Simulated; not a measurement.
Values are calculated unless marked as measured or tabulated.
All-electron atom: Es4+ in [Rn] 5f8 6d1 (not the ground configuration). Level of theory: Dirac Kohn-Sham, BLYP, spin-unpolarised, spherical densities, point nucleus; open shells are shared between the two j in proportion to 2j + 1 (a radial shooting solver on a logarithmic mesh with Libxc functionals).

Spin-orbit splittings of the eigenvalues, e(l+1/2) - e(l-1/2), with zeta = 2 splitting/(2l+1) and mean radii in bohr:

shell  occ.  splitting (eV)  zeta (eV)  <r> j=l-1/2  <r> j=l+1/2
2p        6            5559       3706      0.04023      0.05148
3p        6               ?          ?       0.1228       0.1430
3d       10           252.3      100.9       0.1227       0.1285
4p        6           352.9      235.3       0.2808       0.3193
4d       10           62.87      25.15       0.3133       0.3243
4f       14           17.35      4.958       0.3075       0.3128
5p        6           91.10      60.73       0.5951       0.6752
5d       10           13.63      5.454       0.7372       0.7639
5f        8           2.119     0.6054        1.017        1.040
6p        6           16.51      11.01        1.352        1.568
6d        1           1.517     0.6069        2.043        2.123

Estimate the 3p splitting.

Answer. 1306 eV (zeta = 870.4 eV).

The run behind this needed 0.25 s of wall time on one thread of Intel Xeon Platinum 8488C. The host was shared with other jobs.
